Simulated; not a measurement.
Consider the formal exchange of groups at the Se–Si bond: `SB[SiH2][SeH]` + `CCO` → `OC[SeH]` + `C[SiH2]BS`.

Isolated molecules relaxed with PBE0-D4/def2-TZVP; ΔE leaves out vibrations. CCSD(T)/CBS adds triple-zeta CCSD(T) − MP2 to the extrapolated MP2 energy (def2 sets, frozen cores). DFT in def2-TZVPP. For Se outer-core shells are correlated without core-valence functions, which leaves a few kJ/mol of doubt a bond. Scalar relativity is left out up to krypton. One conformer a species, not always the lowest.

| species | B2PLYP energy (Eh) |
| --- | --- |
| `SB[SiH2][SeH]` | -3116.50442 |
| `CCO` | -154.97662 |
| `OC[SeH]` | -2516.85840 |
| `C[SiH2]BS` | -754.59691 |

(1) Work out ΔE.

(2) What do rigid-rotor, harmonic-oscillator terms from PBE0-D4/def2-TZVP frequencies (298.15 K, 1 bar) make of the CCSD(T)/CBS value? (Estimate.)

Largest T1 diagnostic among the species: 0.014.

## Answers

(1) ΔE = (-2516.85840) + (-754.59691) − (-3116.50442) − (-154.97662) = 0.02573 Eh = +0.70 eV. CCSD(T)/CBS gives +0.76 eV.

(2) Computed: ΔZPE = -0.04 eV, ΔH = +0.72 eV, ΔS = 8 J/(mol·K), ΔG = +0.69 eV. Modes under 50 cm⁻¹ make the entropy rough.

From r2SCAN to r2SCAN0 (25 % exact exchange), in def2-TZVPP and without D4, ΔE moves by +0.05 eV. In def2-TZVPP, CCSD(T) changes the Hartree–Fock value by −0.09 eV (the triples alone add −0.02 eV) and MP2 changes it by −0.07 eV. The D4 term adds +0.03 eV with B3LYP and +0.02 eV with PBE0; it sums over pairs of atoms, weighted by their polarisabilities, and B3LYP, whose exchange is more repulsive, gets the larger term.

B3LYP here is the variant with VWN-RPA as its local correlation; programs differ in this.

Wall times of runs on species here (7 to 11 atoms): PBE0-D4/def2-TZVPP single point (4 runs), 2.1 to 3.1 s each; PBE0-D4/def2-TZVP relaxation (4 runs), 14 to 25 s each; CCSD(T)/def2-TZVPP single point (4 runs), 30 s to 4.4 min each; PBE0-D4/def2-TZVP vibrational analysis (4 runs), 61 s to 2.3 min each. They ran on 2 to 4 threads of various AMD EPYC, Arm Neoverse and Intel Xeon processors (where recorded). Some hosts were shared with other jobs. The program was a development build.
